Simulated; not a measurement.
Values are calculated unless marked as measured or tabulated.
All-electron atom: Bk IV in [Rn] 5f7 7p1 (not the ground configuration).

Level of theory: Dirac Kohn-Sham, exchange-only PBE, spin-unpolarised, spherical densities, point nucleus; open shells are shared between the two j in proportion to 2j + 1 (a radial shooting solver on a logarithmic mesh with Libxc functionals).

Energy parts (Ry):
part                    energy
total              -64441.8373
kinetic             81747.2523
electron-nucleus  -168725.9145
Hartree             23580.3226
exchange            -1043.4976

Orbitals (lengths in bohr, moments of r in powers of bohr; <r^-3> diverges for s and p1/2; r(max) is where P^2 peaks):
orbital      occ.  eigenvalue (Ry)      <r>  <r^-3>    r(max)   <1/r>  small-component weight
1s1/2           2        -9705.358  0.01257       -  0.007332   136.2                1.45e-01
2s1/2           2        -1851.968  0.05193       -   0.04463   34.81                3.45e-02
2p1/2           2        -1787.987  0.04175       -   0.03137   34.64                3.46e-02
2p3/2           4        -1420.303  0.05270   42900   0.04098   24.24                2.86e-02
3s1/2           2        -477.2721   0.1356       -    0.1264   12.56                1.19e-02
3p1/2           2        -448.3567   0.1270       -    0.1167   12.44                1.19e-02
3p3/2           4        -362.4468   0.1467   10890    0.1356   9.677                1.01e-02
3d3/2           4        -317.9740   0.1261    1949    0.1039   9.581                9.99e-03
3d5/2           6        -301.1199   0.1317    1452    0.1088   9.058                9.56e-03
4s1/2           2        -127.2511   0.2933       -    0.2806   5.386                4.42e-03
4p1/2           2        -114.0557   0.2909       -    0.2762   5.265                4.31e-03
4p3/2           4        -91.05929   0.3288    2960    0.3124   4.318                3.62e-03
4d3/2           4        -70.46796   0.3234   503.0    0.2993   4.144                3.41e-03
4d5/2           6        -66.32714   0.3344   363.8    0.3094   3.960                3.25e-03
4f5/2           6        -39.20672   0.3190   92.82    0.2598   3.713                2.91e-03
4f7/2           8        -38.07989   0.3243   86.24    0.2642   3.644                2.84e-03
5s1/2           2        -30.94102   0.6009       -    0.5748   2.428                1.50e-03
5p1/2           2        -25.62053   0.6212       -    0.5884   2.313                1.40e-03
5p3/2           4        -19.81716   0.7009   744.0    0.6612   1.956                1.15e-03
5d3/2           4        -12.08349   0.7707   107.6    0.7042   1.739                9.40e-04
5d5/2           6        -11.21503   0.7978   76.53    0.7272   1.667                8.85e-04
6s1/2           2         -6.44366    1.300       -     1.200   1.036                3.81e-04
6p1/2           2         -4.82153    1.432       -     1.297  0.9287                3.12e-04
6p3/2           4         -3.80862    1.653   124.5     1.487  0.7820                2.35e-04
5f5/2           3         -2.84705    1.109   10.63    0.8750   1.187                4.80e-04
5f7/2           4         -2.72401    1.136   9.649    0.8917   1.158                4.60e-04
6d3/2           0         -1.97815    2.226   10.96     1.900  0.5694                1.26e-04
7s1/2           0         -1.89300    2.965       -     2.740  0.4303                7.93e-05
6d5/2           0         -1.89124    2.316   7.634     1.980  0.5451                1.16e-04
7p1/2    0.333333         -1.49864    3.399       -     3.126  0.3738                6.17e-05
7p3/2    0.666667         -1.32174    3.807   23.11     3.540  0.3321                5.16e-05
6f5/2           0         -0.77734    4.588  0.4399     4.044  0.2665                3.03e-05
6f7/2           0         -0.77220    4.632  0.4245     4.095  0.2646                3.04e-05

The highest occupied level is 7p3/2 at -17.983 eV. The configuration is held as typed, so some empty levels lie below it. The density falls to 0.001 e/bohr^3 at r = 4.45 bohr. Summed over all electrons, <r^2> = 61.34 bohr^2, which gives a Langevin (diamagnetic) susceptibility term of -48.6 x 10^-6 cm^3/mol.

The calculation behind this needed 0.25 s on one thread (processor not recorded).
